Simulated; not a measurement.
Th I, 90 electrons, occupied as [Rn] 6d2 7s2 (the NIST ground configuration).

All-electron calculation, Dirac Kohn-Sham, PBE, spin-unpolarised, spherical densities, finite nucleus; open shells fill j = l - 1/2 first; Fermi nuclear charge, rms radius 5.7848 fm. Program: a radial shooting solver on a logarithmic mesh with Libxc functionals.

Energy parts (hartree):
| part | energy |
|---|---|
| total | -26522.1397 |
| kinetic | 32072.0100 |
| electron-nucleus | -68064.1835 |
| Hartree | 9929.3545 |
| exchange-correlation | -459.3207 |

Orbitals (lengths in bohr, moments of r in powers of bohr; <r^-3> diverges for s and p1/2; r(90%) holds 90 % of the orbital's charge):
orbital	occ.	eigenvalue (hartree)	r(90%)	<r^-3>	<r>	<r^4>	small-component weight
1s1/2	2	-4030.074	0.0261	-	0.01411	2.205e-07	1.21e-01
2s1/2	2	-746.5561	0.0924	-	0.05847	0.00003025	2.84e-02
2p1/2	2	-720.0232	0.0801	-	0.04746	0.00001738	2.85e-02
2p3/2	4	-593.8794	0.0933	32620	0.05741	0.00003171	2.43e-02
3s1/2	2	-187.0657	0.225	-	0.1521	0.001078	9.71e-03
3p1/2	2	-174.8625	0.216	-	0.1430	0.0009164	9.67e-03
3p3/2	4	-145.9726	0.241	8014	0.1610	0.001421	8.44e-03
3d3/2	4	-126.2426	0.216	1422	0.1390	0.0009056	8.33e-03
3d5/2	6	-120.3129	0.223	1108	0.1443	0.001028	8.02e-03
4s1/2	2	-47.01007	0.475	-	0.3316	0.02218	3.49e-03
4p1/2	2	-41.52166	0.479	-	0.3303	0.02270	3.39e-03
4p3/2	4	-34.07651	0.529	2086	0.3663	0.03397	2.92e-03
4d3/2	4	-25.22274	0.540	345.1	0.3643	0.03627	2.71e-03
4d5/2	6	-23.84528	0.556	261.9	0.3752	0.04061	2.59e-03
4f5/2	6	-12.23371	0.572	63.48	0.3676	0.04570	2.25e-03
4f7/2	8	-11.88256	0.580	59.57	0.3731	0.04832	2.20e-03
5s1/2	2	-10.33558	0.987	-	0.6984	0.4179	1.09e-03
5p1/2	2	-8.24233	1.04	-	0.7288	0.5092	9.98e-04
5p3/2	4	-6.53736	1.15	475.9	0.8077	0.7680	8.41e-04
5d3/2	4	-3.46195	1.33	64.00	0.9136	1.363	6.56e-04
5d5/2	6	-3.21086	1.37	47.97	0.9419	1.543	6.22e-04
6s1/2	2	-1.66467	2.18	-	1.539	10.01	2.67e-04
6p1/2	2	-1.06196	2.47	-	1.722	16.40	2.13e-04
6p3/2	4	-0.77534	2.81	77.35	1.949	27.36	1.67e-04
6d3/2	2	-0.11992	4.79	4.965	3.080	235.2	6.75e-05
6d5/2	0	-0.10117	5.09	3.489	3.261	302.3	6.02e-05
7s1/2	2	-0.15899	5.97	-	4.093	549.8	3.69e-05

The highest occupied level is 6d3/2 at -3.263 eV. For comparison, the ionisation energy in NIST's Atomic Spectra Database is 6.307 eV (measured). In exact Kohn-Sham theory the highest level is minus the ionisation energy, but local and semilocal functionals leave it too shallow, through self-interaction and a potential that decays too fast; potentials with the right tail come closer. The electron density at the nucleus is 5.217e+06 e/bohr^3. The density falls to 0.001 e/bohr^3 at r = 5.46 bohr. Summed over all electrons, <r^2> = 109.8 bohr^2, which gives a Langevin (diamagnetic) susceptibility term of -87 x 10^-6 cm^3/mol.

Beside tabulated values, note that spin-unpolarised runs miss the spin-polarisation part of the exchange energy of open shells.

The calculation behind this took 0.2 s (wall time) on one thread (processor not recorded).
